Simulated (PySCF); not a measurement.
Molecule: `InChI=1S/Cr.4O/q;;;2*-1`.

Geometry:
| atom | x (Å) | y (Å) | z (Å) |
| --- | --- | --- | --- |
| O1 | -0.449 | 1.368 | -0.761 |
| Cr2 | 0.003 | 0.001 | -0.007 |
| O3 | -1.091 | -1.165 | -0.300 |
| O4 | 0.098 | 0.267 | 1.593 |
| O5 | 1.457 | -0.466 | -0.560 |

Total charge -2.

Geometry PBE0-D3(BJ)/def2-SVP throughout; GIAO in PySCF 2.14.0 with density-fitted response routines, gas phase, one conformer, non-relativistic; equivalent atoms averaged; basis pcSseg-2.

Problem. How do the absolute shieldings σ depend on the functional? (ppm; last column core-seconds on shared hosts with different chips, so compare them loosely)

Solution. 
```csv
functional,kind,O1/O3/O4/O5,Cr2,core-s
HF,Hartree–Fock,-957.6,-5561.0,12
LDA,LDA,-418.3,-2423.5,23
PBE,GGA,-407.6,-2411.7,26
BLYP,GGA,-425.9,-2462.0,31
BP86,GGA,-407.8,-2420.0,29
OPBE,GGA,-397.1,-2402.3,25
KT2,GGA,-399.3,-2439.4,26
KT3,GGA,-408.6,-2464.3,28
B97-D,GGA,-424.4,-2502.5,26
B3LYP,global hybrid,-511.5,-2894.7,18
PBE0,global hybrid,-511.6,-2946.3,18
mPW1PW91,global hybrid,-518.2,-2965.6,29
WP04,global hybrid,-557.5,-2965.2,17
B97-2,global hybrid,-504.0,-2917.8,17
BHandHLYP,global hybrid,-656.9,-3725.8,22
CAM-B3LYP,range-separated hybrid,-523.9,-2945.9,24
wB97X-D,range-separated hybrid,-508.0,-2945.2,23
LC-wPBE,range-separated hybrid,-473.5,-2691.5,31
```

Problem. Which nucleus moves most, in ppm?

Solution. Cr2 (Cr bonded to 4 O): from -5561.0 ppm with HF to -2402.3 ppm with OPBE. The smallest spread is 560.5 ppm, at O1/O3/O4/O5.

Hardware used for the timed runs behind this: one thread of Arm Neoverse V1 or Intel Xeon Platinum 8488C (where recorded). Some machines were shared with other jobs.
